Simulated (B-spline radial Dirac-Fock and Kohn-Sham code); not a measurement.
No 3p1/2: cross section and angular parameters

System: atomic nobelium, [Rn] 5f14 7s2; threshold 7241.5 eV (orbital energy of the model). These are calculated numbers from a radial B-spline solver; the model is Dirac-Hartree-Slater photoionisation with a Latter tail; cross sections with all multipoles, angular parameters from the dipole term and its interference with E2.

For linearly polarised light dσ/dΩ = σ/(4π) [1 + β P₂(cos θ) + (δ + γ cos²θ) sin θ cos φ], with θ from the polarisation vector and φ the angle between the beam and the projection of the electron momentum on the plane normal to the polarisation.

| hν (eV) | σ (kb) | β | γ | δ |
| --- | --- | --- | --- | --- |
| 7770 | 11.3 | 0.889 | 0.831 | 0.241 |
| 8010 | 11.0 | 1.026 | 0.872 | 0.170 |
| 8047.8 | 10.9 | 1.044 | 0.870 | 0.162 |
| 8700 | 10.0 | 1.244 | 0.703 | 0.070 |
| 9251.7 | ? | ? | ? | ? |
| 11400 | 6.95 | 1.504 | 0.125 | -0.005 |
| 12000 | 6.42 | 1.525 | 0.079 | -0.007 |

**Question.** Give the values at Ga Kα (9251.7 eV).

**Answer.** σ = 9.28 kb, β = 1.339, γ = 0.530, δ = 0.035.
